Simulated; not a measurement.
`BB[SiH2]C` and `C[SiH2]BO` differ in one atom or group.

PBE0-D4/def2-TZVP geometries, multiplicity 1. Each molecule was computed in one conformer, which needn't be the lowest.

```json
{"property": "size of the dipole moment (PBE/def2-TZVPP) / D", "`BB[SiH2]C`": "1.15"}
{"property": "HOMO–LUMO gap (ωB97M-V/def2-TZVPP) / eV", "`BB[SiH2]C`": "9.75"}
{"property": "HOMO energy (PBE0/def2-TZVPP) / eV", "`BB[SiH2]C`": "-7.68"}
{"property": "LUMO energy (PBE0/def2-TZVPP) / eV", "`BB[SiH2]C`": "-2.02"}
{"property": "zero-point energy (PBE0-D4/def2-TZVP) / kJ/mol", "`BB[SiH2]C`": "222.8"}
{"property": "LUMO energy (ωB97M-V/def2-TZVPP) / eV", "`BB[SiH2]C`": "-0.08"}
```

Question: What does the change do to each property? (Estimate.)

Answer: Computed: 
| property | `C[SiH2]BO` | shift |
| --- | --- | --- |
| size of the dipole moment (PBE/def2-TZVPP) / D | 1.81 | 0.66 |
| HOMO–LUMO gap (ωB97M-V/def2-TZVPP) / eV | 10.81 | 1.06 |
| HOMO energy (PBE0/def2-TZVPP) / eV | -7.58 | 0.10 |
| LUMO energy (PBE0/def2-TZVPP) / eV | -0.90 | 1.12 |
| zero-point energy (PBE0-D4/def2-TZVP) / kJ/mol | 213.1 | -9.7 |
| LUMO energy (ωB97M-V/def2-TZVPP) / eV | 1.05 | 1.13 |

With PBE0 the HOMO rises by 0.10 eV and the LUMO rises by 1.12 eV, so the gap widens by about 1.02 eV. PBE moves the HOMO by 0.18 eV and ωB97M-V by 0.08 eV. The zero-point energy changes by -9.7 kJ/mol with -3 modes. Dipoles are sizes alone; their direction can turn.

Positive LUMOs are unbound, so they and the gaps depend on the basis.

Wall times of runs on species here (11 to 12 atoms): PBE0-D4/def2-TZVPP single point (2 runs), 3.7 to 4.3 s each; B97M-V/def2-TZVPP single point (2 runs), 13 to 15 s each; wB97M-V/def2-TZVPP single point (2 runs), 16 to 18 s each; PBE0-D4/def2-TZVP relaxation (2 runs), 31 s to 1.8 min each; PBE0-D4/def2-TZVP vibrational analysis (2 runs), 2.9 to 3.5 min each. They ran on 2 threads of Arm Neoverse V1. The hosts were shared with other jobs. The program was a development build.
